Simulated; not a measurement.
The same path of Cl$_{3}$HOSi (6 atoms, charge 0, multiplicity 1) was run twice with different band settings. The coordinate that changes most is the dihedral H6–O1–Si2–Cl3.

These are results of an electronic-structure code, RKS PBE-D4/STO-3G, not measurements.

Relaxed end points:

```xyz
6
Properties=species:S:1:pos:R:3
O -0.825 0.558 1.037
Si 0.176 0.057 -0.235
Cl 1.871 -1.022 0.436
Cl -0.828 -1.184 -1.626
Cl 0.776 1.840 -1.160
H -1.128 -0.314 1.502
```

```xyz
6
Properties=species:S:1:pos:R:3
O -1.125 -0.002 0.901
Si 0.094 -0.096 -0.272
Cl 1.796 -1.161 0.403
Cl -0.802 -1.108 -1.875
Cl 0.772 1.809 -0.902
H -0.694 0.494 1.699
```

Common settings: movable images 5; climbing image yes; optimiser quadratic models (default); start path IDPP; force threshold 0.05 eV/Å; iteration limit 60; end points relaxed.

| run | spring |
| --- | --- |
| 1 | 5.0 eV/Å² |
| 2 | 50.0 eV/Å² |

**Question.** What does each run give, and how far can it be trusted?

**Answer.** Run 1: converged after 6 iterations, highest image 0.038 eV above the first end. A vibrational analysis at the climbing image gives one clearly imaginary mode, 188i cm⁻¹: a first-order saddle point.
Run 2: converged after 6 iterations, highest image 0.038 eV above the first end. Another band between the same ends (5 images) ends at a top of the same energy, where a vibrational analysis finds 1 clearly imaginary mode.
Limits of this set-up: minimal basis.

Wall times: PBE-D4/STO-3G relaxation (2 runs, 6 atoms), 13 s each; PBE-D4/STO-3G vibrational analysis, 38 s; PBE-D4/STO-3G path search (2 runs, 6 atoms), 53 s each. They ran on one thread of Arm Neoverse V2. Launch command: `dft run input.yaml --threads 1 --pin off --max-ram 2048MiB --backend cpu --events-out ev --progress --plain --runs-dir out`. Each time covers all that its run computed. The hosts were shared with other jobs. The program was a development build.
